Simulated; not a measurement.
Dispersion coefficients C6 (hartree bohr^6) between ground-configuration atoms and ions, from the Casimir-Polder integral (3/pi) of alpha_A(iw) alpha_B(iw). Calculated with a radial shooting solver on a logarithmic mesh with Libxc functionals: scalar-relativistic Kohn-Sham, LB94 model potential, spin-unpolarised, spherical densities, finite nucleus; Fermi nuclear charge, rms radius of each element as measured or else 0.836 A^(1/3) + 0.57 fm. Response by self-consistent Sternheimer equations with the Hartree and adiabatic LDA kernel, the relativistic mass of each level held fixed and spin-orbit coupling left out. For heavy and open-shell atoms this level of theory can miss by tens of per cent.

\begin{tabular}{lrrrrrrrr}
C6 & Sb3+ & Ag & Ir+ & Cl+ & Rf2+ & Ca+ & Ho+ & Si3+ \\ \hline
Sb3+ & 42.96 &  &  &  &  &  &  &  \\
Ag & 95.33 & 229.1 &  &  &  &  &  &  \\
Ir+ & 83.56 & 191.6 & 164.9 &  &  &  &  &  \\
Cl+ & 42.13 & 94.26 & 82.57 & 42.04 &  &  &  &  \\
Rf2+ & 91.30 & 211.1 & 180.7 & 89.94 & 198.4 &  &  &  \\
Ca+ & 95.18 & 250.7 & 198.3 & 93.98 & 220.9 & 303.0 &  &  \\
Ho+ & 107.8 & 270.0 & 220.0 & 106.2 & 243.8 & 310.3 & 326.1 &  \\
Si3+ & 19.41 & 46.41 & 39.03 & 19.29 & 43.03 & 50.07 & 54.30 & 9.511 \\
\end{tabular}

Static polarisabilities (bohr^3): Sb3+ ([Kr] 4d10 5s2) 9.200, Ag ([Kr] 4d10 5s1) 31.28, Ir+ ([Xe] 4f14 5d7 6s1) 20.97, Cl+ ([Ne] 3s2 3p4) 8.845, Rf2+ ([Rn] 5f14 7s2) 23.86, Ca+ ([Ar] 4s1) 49.93, Ho+ ([Xe] 4f11 6s1) 44.66, Si3+ ([Ne] 3s1) 5.658. The combination rule 2 Ca Cb / ((alpha_b/alpha_a) Ca + (alpha_a/alpha_b) Cb) gives 99.05 for Ho+-Cl+, against 106.2 from the integral.

Cost: 8 timed runs behind this needed 0.16 to 0.98 s of wall time each (median 0.49 s), on one thread (processor not recorded).
